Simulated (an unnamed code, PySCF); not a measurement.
CClF2NOSi, SMILES O=C=N[Si](F)(F)Cl.

Geometry optimised at B3LYP-D3(BJ)/def2-SVP. The structure was generated by enumeration, and PubChem lists no compound with its InChIKey, so it may never have been made. One conformer was computed; it need not be the lowest.

Vertical ionisation energy (IE) and electron affinity (EA) in eV. Rows of orbital energies are one-electron estimates. Where ΔSCF, EOM or ADC give a negative EA the extra electron is unbound and the value depends on the basis.

```csv
level,IE,EA
"−ε(HOMO), −ε(LUMO), B3LYP/def2-TZVP (PySCF)",9.37,0.47
"−ε(HOMO), −ε(LUMO), PBE/def2-TZVP (PySCF)",8.18,1.24
"ΔSCF, CAM-B3LYP/def2-SVPD (unnamed code), final states of multiplicity 2 and 2",12.15,-0.95
"ΔSCF, PBE/def2-SVPD (unnamed code), final states of multiplicity 2 and 2",11.40,-0.68
```

What vertical singlet–triplet gap does ΔSCF give with CAM-B3LYP/def2-SVPD (unnamed code) and with PBE/def2-SVPD (unnamed code)? (An estimate is asked for; the answer gives what the named calculation found.)

6.74 and 6.46 eV (triplet above singlet where positive).
